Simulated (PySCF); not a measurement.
**What settings do to a single point of [Gd(C4H4)H2]−**

The sound run of [Gd(C4H4)H2]− (singlet in the valence; each metal's 4f electrons, 7 of them, lie in its core potential, out of spins and levels) uses PySCF 2.14.0, RKS PBE0, Gd lcecp-1-SVP with ECP53, C def2-SVP, H def2-SVP; non-relativistic Hamiltonian with scalar-relativistic core potentials where named; density fitting; no spin-orbit coupling, grid (50, 194), threshold 1e-8 Eh and 55 cycles, at the relaxed geometry:

```xyz
11

Gd    0.1199    0.0000   -0.5908
C     0.6974    0.7491    1.6678
C    -0.7573    0.7056    1.8250
C    -0.7573   -0.7056    1.8250
C     0.6974   -0.7491    1.6678
H     1.4433    1.4439    2.0665
H    -1.5539    1.4562    1.7620
H    -1.5539   -1.4562    1.7620
H     1.4433   -1.4439    2.0665
H     1.6691    0.0000   -2.1308
H    -1.8815    0.0000   -1.3768
```

There Gd1 has a Mulliken charge of 0.34 e and the dipole about the centre of mass is 0.74 D. Each run below changes one thing and starts from free metal ions and neutral atoms unless it says otherwise; with 55 cycles, smearing, a level shift and second-order steps follow where DIIS fails, and their cycles count. Energy shifts count from the sound run. On f atoms grids over 110 angular points are at least (60, 302).

| change | outcome | cycles | energy shift (eV) | largest force component (eV/Å) | charge on Gd1 (e) | dipole about the centre of mass (D) |
| --- | --- | --- | --- | --- | --- | --- |
| start from a density of up to 30 smeared cycles (not counted) | converged | 7 | 0.0000 | 0.01 | 0.34 | 0.74 |
| H8 put 0.5 Å from Gd1, limit 79 cycles | converged | 17 | 131.03 | 448.36 | 1.40 | 4.09 |
| threshold 1e-06 | converged | 12 | 0.0000 | 0.01 | 0.34 | 0.74 |
| grid (30, 86) | converged | 13 | -0.0067 | 0.06 | 0.34 | 0.74 |

(1) How does the run with this change end: charge changed by -3, spin kept, limit 60 cycles?

Unsound on purpose, so not properties of the compound: H8 put 0.5 Å from Gd1, limit 79 cycles.

Forces carry noise of the integration grid, about 0.01 to 0.03 eV/Å.

An lcecp potential fixes the number of 4f electrons, so in runs with it no electron can move into or out of that shell.

## Answers

(1) outcome refused.

Run times: 6 of the runs behind this (PySCF; inputs of 11 atoms) took 4.9 to 74 s of wall time each (median 7.2 s), on 2 threads of Arm Neoverse V1. The hosts were shared with other jobs, which can slow a run.
